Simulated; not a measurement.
Molecular dynamics of C4H9AlSi

The input (input.yaml):

```yaml
crystal:
  periodic: [false, false, false]
  atoms:
    - { symbol: C, position_ang: [0.519125, -2.392382, 1.272771] }
    - { symbol: C, position_ang: [0.450359, -1.188599, 0.733786] }
    - { symbol: C, position_ang: [0.396632, 0.008991, 0.16622] }
    - { symbol: Si, position_ang: [1.541109, 0.431401, -1.243319] }
    - { symbol: C, position_ang: [-0.615204, 1.070365, 0.63543] }
    - { symbol: Al, position_ang: [-2.224048, 1.09059, -0.40411] }
    - { symbol: H, position_ang: [1.174756, -2.613122, 2.107159] }
    - { symbol: H, position_ang: [-0.078558, -3.220978, 0.911178] }
    - { symbol: H, position_ang: [2.339177, -0.690121, -1.599983] }
    - { symbol: H, position_ang: [0.761597, 0.823483, -2.36975] }
    - { symbol: H, position_ang: [2.38523, 1.520353, -0.886749] }
    - { symbol: H, position_ang: [-0.86834, 0.87272, 1.673578] }
    - { symbol: H, position_ang: [-0.131097, 2.042657, 0.622924] }
    - { symbol: H, position_ang: [-2.645248, 2.335495, -1.075781] }
    - { symbol: H, position_ang: [-3.027293, -0.141653, -0.513855] }
magnetization:
  spin_polarized: true
basis:
  gaussian: { orbitals: STO-3G }
hamiltonian:
  xc: hf
md:
  timestep: 0.25
  n_steps: 141
  ensemble: nvt_langevin
  temperature: 1500.0
  initial_velocities: maxwell_boltzmann
  seed: 493173
  friction: 0.02
  masses: [{ species: H, mass: 2.014 }]
```

Command:

```bash
$ dft run input.yaml --threads 1 --pin off --max-ram 2048MiB --backend cpu --events-out ev --progress --plain --runs-dir out
```

It starts from a relaxed structure.

Output, in part (one step line in 2, the closing report, with atoms numbered from 0):

```
md step     0: t =     0.00 fs  T =  1400.0 K  F+E_penalty+E_count = -18487.59097127 eV  E_kin = 2.714460 eV  (84 SCF iters)
md step     2: t =     0.50 fs  T =  1401.4 K  F+E_penalty+E_count = -18487.55861471 eV  E_kin = 2.717242 eV  (38 SCF iters)
md step     4: t =     1.00 fs  T =  1304.3 K  F+E_penalty+E_count = -18487.46687280 eV  E_kin = 2.528930 eV  (37 SCF iters)
md step     6: t =     1.50 fs  T =  1247.9 K  F+E_penalty+E_count = -18487.33426524 eV  E_kin = 2.419609 eV  (38 SCF iters)
md step     8: t =     2.00 fs  T =  1114.6 K  F+E_penalty+E_count = -18487.18879310 eV  E_kin = 2.161076 eV  (36 SCF iters)
md step    10: t =     2.50 fs  T =  1178.8 K  F+E_penalty+E_count = -18487.05046306 eV  E_kin = 2.285647 eV  (36 SCF iters)
md step    12: t =     3.00 fs  T =  1143.0 K  F+E_penalty+E_count = -18486.95269307 eV  E_kin = 2.216099 eV  (36 SCF iters)
md step    14: t =     3.50 fs  T =  1131.0 K  F+E_penalty+E_count = -18486.89166020 eV  E_kin = 2.192904 eV  (37 SCF iters)
md step    16: t =     4.00 fs  T =  1054.5 K  F+E_penalty+E_count = -18486.87132752 eV  E_kin = 2.044550 eV  (36 SCF iters)
md step    18: t =     4.50 fs  T =  1042.3 K  F+E_penalty+E_count = -18486.87003972 eV  E_kin = 2.020837 eV  (36 SCF iters)
md step    20: t =     5.00 fs  T =  1123.0 K  F+E_penalty+E_count = -18486.86763446 eV  E_kin = 2.177369 eV  (36 SCF iters)
md step    22: t =     5.50 fs  T =  1077.4 K  F+E_penalty+E_count = -18486.84656531 eV  E_kin = 2.088939 eV  (35 SCF iters)
md step    24: t =     6.00 fs  T =  1120.1 K  F+E_penalty+E_count = -18486.79960637 eV  E_kin = 2.171743 eV  (36 SCF iters)
md step    26: t =     6.50 fs  T =  1155.9 K  F+E_penalty+E_count = -18486.73273930 eV  E_kin = 2.241162 eV  (36 SCF iters)
md step    28: t =     7.00 fs  T =  1124.9 K  F+E_penalty+E_count = -18486.64841608 eV  E_kin = 2.180986 eV  (36 SCF iters)
md step    30: t =     7.50 fs  T =  1105.0 K  F+E_penalty+E_count = -18486.56431249 eV  E_kin = 2.142473 eV  (36 SCF iters)
md step    32: t =     8.00 fs  T =  1064.1 K  F+E_penalty+E_count = -18486.48435419 eV  E_kin = 2.063278 eV  (35 SCF iters)
md step    34: t =     8.50 fs  T =   981.3 K  F+E_penalty+E_count = -18486.41385165 eV  E_kin = 1.902595 eV  (36 SCF iters)
md step    36: t =     9.00 fs  T =   916.8 K  F+E_penalty+E_count = -18486.35845109 eV  E_kin = 1.777635 eV  (36 SCF iters)
md step    38: t =     9.50 fs  T =   947.3 K  F+E_penalty+E_count = -18486.30839302 eV  E_kin = 1.836774 eV  (35 SCF iters)
md step    40: t =    10.00 fs  T =   998.0 K  F+E_penalty+E_count = -18486.27223948 eV  E_kin = 1.935024 eV  (35 SCF iters)
md step    42: t =    10.50 fs  T =   899.3 K  F+E_penalty+E_count = -18486.24187470 eV  E_kin = 1.743557 eV  (34 SCF iters)
md step    44: t =    11.00 fs  T =   923.2 K  F+E_penalty+E_count = -18486.21839651 eV  E_kin = 1.790071 eV  (35 SCF iters)
md step    46: t =    11.50 fs  T =   899.2 K  F+E_penalty+E_count = -18486.19870305 eV  E_kin = 1.743525 eV  (35 SCF iters)
md step    48: t =    12.00 fs  T =   959.0 K  F+E_penalty+E_count = -18486.16545890 eV  E_kin = 1.859343 eV  (34 SCF iters)
md step    50: t =    12.50 fs  T =  1011.7 K  F+E_penalty+E_count = -18486.11833767 eV  E_kin = 1.961621 eV  (35 SCF iters)
md step    52: t =    13.00 fs  T =   975.4 K  F+E_penalty+E_count = -18486.08068894 eV  E_kin = 1.891140 eV  (35 SCF iters)
md step    54: t =    13.50 fs  T =   922.9 K  F+E_penalty+E_count = -18486.06636573 eV  E_kin = 1.789338 eV  (35 SCF iters)
md step    56: t =    14.00 fs  T =   951.9 K  F+E_penalty+E_count = -18486.06513546 eV  E_kin = 1.845599 eV  (35 SCF iters)
md step    58: t =    14.50 fs  T =  1010.1 K  F+E_penalty+E_count = -18486.08388869 eV  E_kin = 1.958475 eV  (36 SCF iters)
md step    60: t =    15.00 fs  T =   988.8 K  F+E_penalty+E_count = -18486.10662927 eV  E_kin = 1.917175 eV  (36 SCF iters)
md step    62: t =    15.50 fs  T =  1019.0 K  F+E_penalty+E_count = -18486.12813963 eV  E_kin = 1.975725 eV  (37 SCF iters)
md step    64: t =    16.00 fs  T =  1019.2 K  F+E_penalty+E_count = -18486.14202662 eV  E_kin = 1.976164 eV  (37 SCF iters)
md step    66: t =    16.50 fs  T =  1063.3 K  F+E_penalty+E_count = -18486.13830686 eV  E_kin = 2.061538 eV  (38 SCF iters)
md step    68: t =    17.00 fs  T =  1009.0 K  F+E_penalty+E_count = -18486.10535848 eV  E_kin = 1.956255 eV  (38 SCF iters)
md step    70: t =    17.50 fs  T =   912.3 K  F+E_penalty+E_count = -18486.04367158 eV  E_kin = 1.768923 eV  (39 SCF iters)
md step    72: t =    18.00 fs  T =   902.0 K  F+E_penalty+E_count = -18485.97634928 eV  E_kin = 1.748895 eV  (39 SCF iters)
md step    74: t =    18.50 fs  T =   855.1 K  F+E_penalty+E_count = -18485.91366599 eV  E_kin = 1.658031 eV  (37 SCF iters)
md step    76: t =    19.00 fs  T =   955.5 K  F+E_penalty+E_count = -18485.85877469 eV  E_kin = 1.852677 eV  (38 SCF iters)
md step    78: t =    19.50 fs  T =   932.8 K  F+E_penalty+E_count = -18485.81039943 eV  E_kin = 1.808552 eV  (38 SCF iters)
md step    80: t =    20.00 fs  T =   920.1 K  F+E_penalty+E_count = -18485.78157491 eV  E_kin = 1.784069 eV  (39 SCF iters)
md step    82: t =    20.50 fs  T =   920.7 K  F+E_penalty+E_count = -18485.78886503 eV  E_kin = 1.785056 eV  (39 SCF iters)
md step    84: t =    21.00 fs  T =   922.6 K  F+E_penalty+E_count = -18485.81354884 eV  E_kin = 1.788796 eV  (40 SCF iters)
md step    86: t =    21.50 fs  T =  1049.8 K  F+E_penalty+E_count = -18485.84632011 eV  E_kin = 2.035361 eV  (39 SCF iters)
md step    88: t =    22.00 fs  T =  1139.0 K  F+E_penalty+E_count = -18485.87958870 eV  E_kin = 2.208453 eV  (41 SCF iters)
md step    90: t =    22.50 fs  T =  1151.3 K  F+E_penalty+E_count = -18485.90652856 eV  E_kin = 2.232238 eV  (39 SCF iters)
md step    92: t =    23.00 fs  T =  1064.1 K  F+E_penalty+E_count = -18485.92244809 eV  E_kin = 2.063246 eV  (42 SCF iters)
md step    94: t =    23.50 fs  T =  1057.8 K  F+E_penalty+E_count = -18485.92616023 eV  E_kin = 2.050982 eV  (42 SCF iters)
md step    96: t =    24.00 fs  T =  1050.2 K  F+E_penalty+E_count = -18485.90536422 eV  E_kin = 2.036138 eV  (42 SCF iters)
md step    98: t =    24.50 fs  T =   984.7 K  F+E_penalty+E_count = -18485.86046302 eV  E_kin = 1.909331 eV  (42 SCF iters)
md step   100: t =    25.00 fs  T =   915.0 K  F+E_penalty+E_count = -18485.79567896 eV  E_kin = 1.774144 eV  (41 SCF iters)
md step   102: t =    25.50 fs  T =   856.9 K  F+E_penalty+E_count = -18485.71593609 eV  E_kin = 1.661422 eV  (40 SCF iters)
md step   104: t =    26.00 fs  T =   828.3 K  F+E_penalty+E_count = -18485.63944305 eV  E_kin = 1.606016 eV  (41 SCF iters)
md step   106: t =    26.50 fs  T =   860.9 K  F+E_penalty+E_count = -18485.59291818 eV  E_kin = 1.669281 eV  (42 SCF iters)
md step   108: t =    27.00 fs  T =   927.1 K  F+E_penalty+E_count = -18485.58093534 eV  E_kin = 1.797570 eV  (42 SCF iters)
md step   110: t =    27.50 fs  T =  1099.7 K  F+E_penalty+E_count = -18485.61875808 eV  E_kin = 2.132219 eV  (42 SCF iters)
md step   112: t =    28.00 fs  T =  1109.6 K  F+E_penalty+E_count = -18485.68508434 eV  E_kin = 2.151379 eV  (40 SCF iters)
md step   114: t =    28.50 fs  T =  1178.8 K  F+E_penalty+E_count = -18485.74665897 eV  E_kin = 2.285513 eV  (41 SCF iters)
md step   116: t =    29.00 fs  T =  1259.9 K  F+E_penalty+E_count = -18485.79718788 eV  E_kin = 2.442910 eV  (40 SCF iters)
md step   118: t =    29.50 fs  T =  1418.7 K  F+E_penalty+E_count = -18485.83370190 eV  E_kin = 2.750771 eV  (40 SCF iters)
md step   120: t =    30.00 fs  T =  1384.8 K  F+E_penalty+E_count = -18485.86637660 eV  E_kin = 2.685022 eV  (40 SCF iters)
md step   122: t =    30.50 fs  T =  1365.1 K  F+E_penalty+E_count = -18485.90283454 eV  E_kin = 2.646775 eV  (41 SCF iters)
md step   124: t =    31.00 fs  T =  1382.1 K  F+E_penalty+E_count = -18485.95922598 eV  E_kin = 2.679734 eV  (127 SCF iters)
md step   126: t =    31.50 fs  T =  1351.2 K  F+E_penalty+E_count = -18486.03205151 eV  E_kin = 2.619801 eV  (41 SCF iters)
md step   128: t =    32.00 fs  T =  1388.7 K  F+E_penalty+E_count = -18486.09452868 eV  E_kin = 2.692578 eV  (39 SCF iters)
md step   130: t =    32.50 fs  T =  1391.6 K  F+E_penalty+E_count = -18486.14728965 eV  E_kin = 2.698139 eV  (40 SCF iters)
md step   132: t =    33.00 fs  T =  1367.6 K  F+E_penalty+E_count = -18486.17418831 eV  E_kin = 2.651731 eV  (39 SCF iters)
md step   134: t =    33.50 fs  T =  1381.8 K  F+E_penalty+E_count = -18486.19107614 eV  E_kin = 2.679120 eV  (39 SCF iters)
md step   136: t =    34.00 fs  T =  1327.4 K  F+E_penalty+E_count = -18486.22165514 eV  E_kin = 2.573619 eV  (38 SCF iters)
md step   138: t =    34.50 fs  T =  1381.1 K  F+E_penalty+E_count = -18486.26429896 eV  E_kin = 2.677834 eV  (39 SCF iters)
md step   140: t =    35.00 fs  T =  1447.1 K  F+E_penalty+E_count = -18486.30711062 eV  E_kin = 2.805760 eV  (39 SCF iters)
md step   141: t =    35.25 fs  T =  1391.2 K  F+E_penalty+E_count = -18486.31410777 eV  E_kin = 2.697369 eV  (123 SCF iters)
Total energy: -18486.31410777 eV, -679.3595129868 hartree
Atom 0 at     0.887963    -2.319684     1.062480 Å, force     0.594816    -3.160323     4.823019 eV/Å
Atom 1 at     0.715163    -1.073509     0.736054 Å, force     0.796496     2.182201    -1.367131 eV/Å
Atom 2 at     0.581617     0.136275     0.127677 Å, force    -0.668919    -1.851779     1.837943 eV/Å
Atom 3 at     1.740083     0.465581    -1.282637 Å, force    -1.816737     2.022777    -0.745318 eV/Å
Atom 4 at    -0.631646     0.904797     0.710102 Å, force    -1.166771    -0.359213    -3.716272 eV/Å
Atom 5 at    -2.368747     1.061809    -0.258962 Å, force     2.160698    -1.707113     2.326777 eV/Å
Atom 6 at     1.355014    -2.703548     2.100267 Å, force    -0.978630     1.667397    -3.545778 eV/Å
Atom 7 at     0.227061    -3.080081     0.674492 Å, force     0.092099    -0.356271    -0.636578 eV/Å
Atom 8 at     3.022614    -0.054683    -1.108841 Å, force     0.704718    -0.410673     0.250588 eV/Å
Atom 9 at     1.051620    -0.203625    -2.350990 Å, force     0.613483     0.318760    -0.190254 eV/Å
Atom 10 at     1.825920     1.912592    -1.559784 Å, force    -0.026606    -1.431801     0.146740 eV/Å
Atom 11 at    -0.944211     0.392762     1.572633 Å, force    -0.099444    -0.680901     1.598015 eV/Å
Atom 12 at    -0.292458     1.844610     0.996010 Å, force     0.545034     2.293258     0.789399 eV/Å
Atom 13 at    -2.780388     2.323368    -0.760078 Å, force    -0.555499     1.268913    -0.954478 eV/Å
Atom 14 at    -3.225046    -0.099486     0.083708 Å, force    -0.194737     0.204768    -0.616672 eV/Å
Dipole moment:    -0.174554     0.199252    -0.275226 e Å
```

The run went to its last step. The mean temperature of the second half is 25 % below the set value. A run of 0.035 ps of so small a system gives no equilibrium averages. Limits of this set-up: minimal basis.

The same pairs are bonded in the first frame and the last. Pairs count as bonded within 1.25 times the sum of covalent radii (0.12 Å more for H–H).

Last frame:

```xyz
15
Properties=species:S:1:pos:R:3
C 0.888 -2.320 1.062
C 0.715 -1.073 0.736
C 0.582 0.136 0.128
Si 1.740 0.466 -1.283
C -0.632 0.905 0.710
Al -2.369 1.062 -0.259
H 1.355 -2.704 2.100
H 0.227 -3.080 0.674
H 3.023 -0.055 -1.109
H 1.052 -0.204 -2.351
H 1.826 1.913 -1.560
H -0.944 0.393 1.573
H -0.292 1.845 0.996
H -2.780 2.323 -0.760
H -3.225 -0.100 0.084
```

Run time: 13 min on 1 thread of AMD EPYC (Zen 3), on a shared host, peak memory 0.14 GiB.
